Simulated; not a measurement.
Pa40+, 51 electrons, occupied as [Kr] 4d10 4f5. All-electron calculation, scalar-relativistic Kohn-Sham, PBEsol, spin-polarised, spherical densities, finite nucleus; open shells are filled with parallel spins first (spin-orbit coupling, left out, can overturn this in heavy ions); Fermi nuclear charge, rms radius 5.6995 fm. Program: a radial shooting solver on a logarithmic mesh with Libxc functionals.

Normalised radial functions P(r) = r R(r), r in bohr:

```
   r/bohr * 4p up, o 4f up (the largest magnitude, 2.06, reaches the edge; | marks zero, & curves that meet)
 0.002081                             &
 0.002982                             o*
 0.004274                             o*
 0.006127                             o *
 0.008781                             o   *
  0.01259                             o     *
  0.01804                             o        *
  0.02607                             o          *
  0.03736                             |o         *
  0.05355                             | o *
  0.07676                     *       |   o
     0.11             *               |        o
   0.1577                     *       |                o
    0.226                             |              *        o
   0.3266                             |                      o   *
   0.4681                             |             o *
   0.6709                             |   &
   0.9616                             &
```

4p up: eigenvalue -2458.4 eV, 2 radial nodes at r = 0.0613, 0.180 bohr, <r> = 0.331 bohr, 90 % of the charge inside 0.474 bohr. 4f up: eigenvalue -1797.6 eV, 0 radial nodes, <r> = 0.314 bohr, 90 % of the charge inside 0.470 bohr.

The run behind this took 0.19 s of wall time on one thread (processor not recorded).
